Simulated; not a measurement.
Series NiX2(CO)2: vertical EA (eV) at several levels, gas phase, relaxed structures. Singlets are spin-restricted. The spins of the ions were chosen, not always searched. Names give formal oxidation states. The structures are stationary points that may keep the symmetry of their start. Remarks come from the PBE and PBE0 runs and from stability tests at other levels; not every state was tested. A HOMO above zero means that the electron is unbound at that level and held by the basis, or that self-interaction error raises the level; the energy of removing that electron tells which.

| species | state | geometry | PBE-D4/def2-TZVPD | r2SCAN-D4/def2-TZVPD | PBE0-D4/def2-TZVPD | remarks |
| --- | --- | --- | --- | --- | --- | --- |
| NiCl2(CO)2 (NiC2Cl2O2) | triplet to doublet | B3LYP-D4/def2-SVP | 3.14 | 2.99 | 2.93 | singlet lower at PBE0 |
| trans-NiH2(CO)2 (C2H2NiO2) | singlet to doublet | PBE-D4/def2-SVP | 1.09 | 1.13 | 1.02 | HOMO above zero (-1 doublet) |

Problem. Estimate the rows for trans-NiMe2(CO)2 (C4H6NiO2) (singlet to doublet, PBE0-D4/def2-SVP geometry).

Solution. 
| species | state | geometry | PBE-D4/def2-TZVPD | r2SCAN-D4/def2-TZVPD | PBE0-D4/def2-TZVPD | remarks |
| --- | --- | --- | --- | --- | --- | --- |
| trans-NiMe2(CO)2 (C4H6NiO2) | singlet to doublet | PBE0-D4/def2-SVP | 0.67 | 0.69 | 0.59 | HOMO above zero (-1 doublet) |

Over the 3 species that have every level, the mean is 1.63 at PBE-D4/def2-TZVPD, 1.60 at r2SCAN-D4/def2-TZVPD, 1.51 at PBE0-D4/def2-TZVPD.

Timing: 24 timed runs behind this (inputs of 7 to 13 atoms) took 4.8 to 53 s of wall time each (median 16 s), on 2 to 4 threads of various Arm Neoverse and Intel Xeon processors. For example: PBE-D4/def2-TZVPD single point (6 runs, 7 to 13 atoms), 4.8 to 18 s each on 2 to 4 threads; B3LYP-D4/def2-SVP relaxation (7 atoms), 31 s on 4 threads. The times give a sense of scale, and aren't a controlled comparison. The hosts were shared with other jobs. The program was a development build.
